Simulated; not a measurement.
Exchange energies: the exact (Fock) value of the Kohn-Sham orbitals and density-functional approximations, in hartree. Species: Cl2+ [Ne] 3s2 3p3; Li [He] 2s1; Eu2+ [Xe] 4f7; Mt4+ [Rn] 5f14 6d5; Hg2+ [Xe] 4f14 5d10. All-electron calculation, non-relativistic Kohn-Sham, PBE, spin-polarised, spherical densities, point nucleus. Program: a radial shooting solver on a logarithmic mesh with Libxc functionals. Every spin shell is full or empty, so the densities are truly spherical. Functionals are evaluated on that one density, not self-consistently.

functional      Cl2+        Li      Eu2+      Mt4+      Hg2+
exact       -26.8943  -1.77080  -230.091  -568.731  -344.769
LDA          -24.775   -1.5315   -220.40   -549.79   -331.67
revPBE       -26.855   -1.7760   -229.77   -567.09   -343.89
PW91         -26.856   -1.7571   -230.45   -568.75   -344.93
PW86         -27.019   -1.7830   -229.73   -565.80   -343.43
OPTX         -26.913   -1.7724   -233.95   -581.41   -351.34
SOGGA        -25.950   -1.6698   -225.68   -559.54   -338.56
G96          -26.915   -1.7716   -231.34   -571.30   -346.38
EV93         -27.207   -1.8576   -229.42   -565.31   -343.03
APBE         -27.047   -1.7796   -231.04   -569.61   -345.62
SCAN         -26.966   -1.7737   -230.58   -568.45   -344.96
MS2          -26.915   -1.7819   -228.91   -564.71   -342.48

Timing: 5 timed runs behind this took 0.16 to 0.5 s of wall time each (median 0.39 s), on one thread (processor not recorded).
